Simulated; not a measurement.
Ir I, 77 electrons, occupied as [Xe] 4f14 5d7 6s2.

Calculated with a radial shooting solver on a logarithmic mesh with Libxc functionals: scalar-relativistic Kohn-Sham, PBE, spin-polarised, spherical densities, finite nucleus; open shells are filled with parallel spins first (spin-orbit coupling, left out, can overturn this in heavy ions); Fermi nuclear charge, rms radius 5.4032 fm.

Energy parts (eV):
total: -485019.91
kinetic: 538986.24
electron-nucleus: -1203339.07
Hartree: 188749.48
exchange-correlation: -9416.57

Orbitals (lengths in bohr, moments of r in powers of bohr):
| orbital | occ. | eigenvalue (eV) | <r^4> |
|---|---|---|---|
| 1s down | 1 | -76100.27 | 4.812e-07 |
| 1s up | 1 | -76100.26 | 4.812e-07 |
| 2s up | 1 | -13313.42 | 0.00007125 |
| 2s down | 1 | -13313.24 | 0.00007125 |
| 2p up | 3 | -11569.39 | 0.00005701 |
| 2p down | 3 | -11569.25 | 0.00005701 |
| 3s up | 1 | -3113.881 | 0.002592 |
| 3s down | 1 | -3113.818 | 0.002592 |
| 3p up | 3 | -2603.647 | 0.002822 |
| 3p down | 3 | -2603.576 | 0.002822 |
| 3d up | 5 | -2041.118 | 0.002173 |
| 3d down | 5 | -2040.990 | 0.002173 |
| 4s up | 1 | -664.2390 | 0.05919 |
| 4s down | 1 | -664.0669 | 0.05919 |
| 4p up | 3 | -496.8261 | 0.07902 |
| 4p down | 3 | -496.6667 | 0.07898 |
| 4d up | 5 | -290.9671 | 0.1121 |
| 4d down | 5 | -290.7815 | 0.1118 |
| 5s up | 1 | -98.4705 | 1.695 |
| 5s down | 1 | -97.1171 | 1.670 |
| 4f up | 7 | -62.2241 | 0.2680 |
| 4f down | 7 | -61.9235 | 0.2619 |
| 5p up | 3 | -55.4181 | 3.255 |
| 5p down | 3 | -53.7090 | 3.221 |
| 5d up | 5 | -7.9458 | 24.01 |
| 6s up | 1 | -6.7374 | 142.0 |
| 5d down | 2 | -6.1088 | 29.92 |
| 6s down | 1 | -5.8061 | 174.7 |

The highest occupied level is 6s down at -5.806 eV. For comparison, the ionisation energy in NIST's Atomic Spectra Database is 8.967 eV (measured). In exact Kohn-Sham theory the highest level is minus the ionisation energy, but local and semilocal functionals leave it too shallow, through self-interaction and a potential that decays too fast; potentials with the right tail come closer. The electron density at the nucleus is 1.948e+06 e/bohr^3 (large components only). The density falls to 0.001 e/bohr^3 at r = 4.53 bohr. The spin density at the nucleus is -0.15 e/bohr^3 (1s -0.08, 2s -1.50, 3s 0.09, 4s 1.74, 5s -15.10, 6s 14.70).

The calculation behind this took 0.32 s of wall time on one thread (processor not recorded).
